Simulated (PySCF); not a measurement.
Work out the structure from these simulated measurements.

Formula: C3H6N2Si.

| Property | Result |
| --- | --- |
| Rotational structure | rotational constants A, B, C: 3.420, 2.485, 1.580 GHz [GFN2-xTB] |
| 13C NMR | chemical shifts (computed TMS as zero) by class: 175.7 (1 C), 100.4 (1 C), 89.4 (1 C) ppm [GIAO PBE0/pcSseg-1] |
| 1H NMR | chemical shifts (computed TMS as zero) by class: 8.89 (1 H), 8.82 (1 H), 5.21 (1 H), 1.91 (1 H), 0.51 (2 H) ppm [GIAO PBE0/pcSseg-1] |
| Dipole | 2.02 D [CAM-B3LYP/def2-SVPD] |
| NMR, other nuclei | isotropic shieldings of nuclei other than C and H, by class: -154 (1 N), 249 (1 N), 399 (1 Si) ppm [GIAO PBE0/pcSseg-1] |
| UV, strongest line | among the 8 lowest singlet transitions: S3 at 6.17 eV (201 nm, f = 0.033) [TDDFT CAM-B3LYP/def2-SVPD] |
| UV, first state | lowest singlet excitation: 4.02 eV (308 nm, f = 0.000) [TDDFT CAM-B3LYP/def2-SVPD] |
| Triplet | lowest triplet excitation (Tamm–Dancoff): 3.42 eV [TDA CAM-B3LYP/def2-SVPD] |

Electronic properties: PySCF, gas phase, density fitting. Levels stand in brackets. Geometry: GFN2-xTB, one conformer, isolated molecule. Each NMR value is the plain mean over a class of atoms that symmetry, rotation or inversion makes alike.

**Question.** Propose a structure and show how it fits.

**Answer.** Numbering: `[CH:1]#[C:2][Si@H:3]([NH2:4])[N:5]=[CH2:6]`. Its formula, C3H6N2Si, gives 3 degrees of unsaturation: 0 rings and 3 π bonds in the structure found. 3 carbons fall into 3 classes; from least to most shielded: C=N carbon [C6] (175.7 ppm), terminal alkyne carbon [C1] (100.4 ppm), alkyne carbon [C2] (89.4 ppm). Hydrogen classes from least to most shielded: 1 H on a C=N carbon, C6 (8.89 ppm), 1 H on a C=N carbon, C6 (8.82 ppm), 1 H on an SiH silicon, Si3 (5.21 ppm), 1 H on a terminal alkyne carbon, C1 (1.91 ppm), 2 H on a silicon-bound nitrogen, N4 (0.51 ppm). The other shieldings belong to: -154 ppm, C=N nitrogen [N5]; 249 ppm, silicon-bound nitrogen [N4]; 399 ppm, SiH silicon [Si3]. The optimised geometry has point group C1 and is an asymmetric top. Structure: `N([Si@@H](N)C#C)=C`. Computed isomers that give other values at the same levels: `C/C=N\[SiH2]C#N` (13C chemical shifts (computed TMS as zero) by class: 184.2 (1 C), 123.7 (1 C), 31.1 (1 C) ppm); `C/C=N/[SiH2]C#N` (13C chemical shifts (computed TMS as zero) by class: 184.0 (1 C), 123.8 (1 C), 34.1 (1 C) ppm); `[SiH3]n1ccnc1` (13C chemical shifts (computed TMS as zero) by class: 144.8 (1 C), 139.6 (1 C), 124.1 (1 C) ppm). The assignments are read from this structure; whether some other isomer fits the data as well wasn't checked. The mirror image fits equally.

Shape of the structure used: `[CH:1]#[C:2][Si@H:3]([NH2:4])[N:5]=[CH2:6]`: C2–Si3–N5–C6 -15°, H–N4–Si3–C2 -86°, H–N4–Si3–C2 55°.

Wall times with 12 atoms in the input: PBE0/pcSseg-1 NMR shielding (4 runs), 12 to 32 s each; TDDFT CAM-B3LYP/def2-SVPD, 39 s. They ran on one thread of Arm Neoverse N1 or Arm Neoverse V1 (where recorded). Each time covers all that its run computed. Some hosts were shared with other jobs, which can slow a run.
